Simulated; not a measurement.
## Molecular dynamics of FH$_{2}$NSn

The input (input.yaml):

```yaml
crystal:
  periodic: [false, false, false]
  atoms:
    - { symbol: "N", position_ang: [-0.309755, 0.511965, -0.395028] }
    - { symbol: Sn, position_ang: [0.347935, -0.057397, 1.459696] }
    - { symbol: F, position_ang: [0.979202, -1.803462, 0.752082] }
    - { symbol: H, position_ang: [-0.763166, 1.391637, -0.658332] }
    - { symbol: H, position_ang: [-0.204316, -0.116343, -1.199917] }
basis:
  gaussian: { orbitals: def2-SVP }
hamiltonian:
  xc: pbe
  dispersion: d4
md:
  timestep: 1.0
  n_steps: 250
  ensemble: nve
  temperature: 200.0
  initial_velocities: maxwell_boltzmann
  seed: 945983
  masses: [{ species: H, mass: 2.014 }]
scf:
  lower_state_search: "off"
```

Launched with:

```bash
$ dft run input.yaml --threads 1 --pin off --max-ram 2048MiB --backend cpu --events-out ev --progress --plain --runs-dir out
```

It starts from a relaxed structure.

Output, in part (step lines, the closing report, with atoms numbered from 0):

```
md step     0: t =     0.00 fs  T =   200.0 K  F+E_penalty+E_count = -10064.58003950 eV  E_kin = 0.077556 eV  conserved = -10064.50248350 eV  (17 SCF iters)
md step     1: t =     1.00 fs  T =   188.7 K  F+E_penalty+E_count = -10064.57546248 eV  E_kin = 0.073190 eV  conserved = -10064.50227282 eV  (21 SCF iters)
md step     2: t =     2.00 fs  T =   165.1 K  F+E_penalty+E_count = -10064.56572782 eV  E_kin = 0.064041 eV  conserved = -10064.50168722 eV  (21 SCF iters)
md step     3: t =     3.00 fs  T =   150.3 K  F+E_penalty+E_count = -10064.55963273 eV  E_kin = 0.058302 eV  conserved = -10064.50133109 eV  (21 SCF iters)
md step     4: t =     4.00 fs  T =   156.7 K  F+E_penalty+E_count = -10064.56239980 eV  E_kin = 0.060779 eV  conserved = -10064.50162097 eV  (21 SCF iters)
md step     5: t =     5.00 fs  T =   174.3 K  F+E_penalty+E_count = -10064.56978614 eV  E_kin = 0.067574 eV  conserved = -10064.50221167 eV  (21 SCF iters)
md step     6: t =     6.00 fs  T =   181.7 K  F+E_penalty+E_count = -10064.57295443 eV  E_kin = 0.070478 eV  conserved = -10064.50247676 eV  (21 SCF iters)
md step     7: t =     7.00 fs  T =   168.6 K  F+E_penalty+E_count = -10064.56761471 eV  E_kin = 0.065377 eV  conserved = -10064.50223779 eV  (21 SCF iters)
[... lines left out ...]
md step   247: t =   247.00 fs  T =    89.8 K  F+E_penalty+E_count = -10064.53631444 eV  E_kin = 0.034817 eV  conserved = -10064.50149725 eV  (21 SCF iters)
md step   248: t =   248.00 fs  T =    92.9 K  F+E_penalty+E_count = -10064.53753314 eV  E_kin = 0.036024 eV  conserved = -10064.50150878 eV  (21 SCF iters)
md step   249: t =   249.00 fs  T =   110.6 K  F+E_penalty+E_count = -10064.54470862 eV  E_kin = 0.042876 eV  conserved = -10064.50183266 eV  (21 SCF iters)
md step   250: t =   250.00 fs  T =   130.8 K  F+E_penalty+E_count = -10064.55293453 eV  E_kin = 0.050703 eV  conserved = -10064.50223152 eV  (21 SCF iters)
Total energy: -10064.55296624 eV, -369.8654995102 hartree
Atom 0 at    -0.272157     0.462915    -0.404121 Å, force    -0.328625     0.391138    -0.358915 eV/Å
Atom 1 at     0.347078    -0.053957     1.472717 Å, force     0.011151     0.124718    -0.026874 eV/Å
Atom 2 at     0.952955    -1.765024     0.680893 Å, force     0.068092    -0.262953     0.072661 eV/Å
Atom 3 at    -0.705200     1.330370    -0.771437 Å, force     0.190153    -0.459190     0.217595 eV/Å
Atom 4 at    -0.225672    -0.279278    -1.119529 Å, force     0.059229     0.206287     0.095532 eV/Å
Dipole moment:    -0.247537     0.490483     0.031154 e Å
```

The steps, from the saved trajectory:

```tsv
time (fs)	T (K)	potential energy less start (eV)	conserved less start (meV/atom)
0.0	200	0.000	0.00
8.0	143	0.023	0.14
16.0	71	0.051	0.23
24.0	58	0.056	0.11
32.0	76	0.048	0.05
40.0	87	0.045	0.13
48.0	109	0.036	0.14
56.0	116	0.033	0.06
64.0	67	0.052	0.12
72.0	43	0.062	0.17
80.0	92	0.042	0.08
88.0	146	0.021	0.07
96.0	159	0.017	0.19
104.0	144	0.023	0.18
112.0	141	0.023	0.01
120.0	95	0.041	0.04
128.0	45	0.061	0.21
136.0	69	0.051	0.15
144.0	110	0.035	0.05
152.0	107	0.037	0.12
160.0	83	0.046	0.18
168.0	67	0.052	0.09
176.0	53	0.057	0.06
184.0	45	0.061	0.17
192.0	96	0.041	0.12
200.0	165	0.014	0.02
208.0	165	0.014	0.11
216.0	129	0.029	0.23
224.0	110	0.035	0.12
232.0	98	0.040	0.01
240.0	74	0.050	0.13
248.0	93	0.043	0.20
```

All steps were run. The conserved energy stayed within 0.23 meV per atom of its start (net change 0.05 meV per atom), so the integration is sound. The temperature averaged 0.48 of the 200 K drawn at the start: a run that starts near a minimum puts about half its kinetic energy into the potential. A run of 0.25 ps of so small a system gives no equilibrium averages.

The same pairs are bonded in the first frame and the last. Pairs count as bonded within 1.25 times the sum of covalent radii (0.12 Å more for H–H).

Last frame:

```xyz
5
Properties=species:S:1:pos:R:3
N -0.272 0.463 -0.404
Sn 0.347 -0.054 1.473
F 0.953 -1.765 0.681
H -0.705 1.330 -0.771
H -0.226 -0.279 -1.119
```

Time of the run: 2.9 min on 1 thread of Intel(R) Xeon(R) Platinum 8375C CPU @ 2.90GHz (Ice Lake) (shared host), peak memory 0.23 GiB.
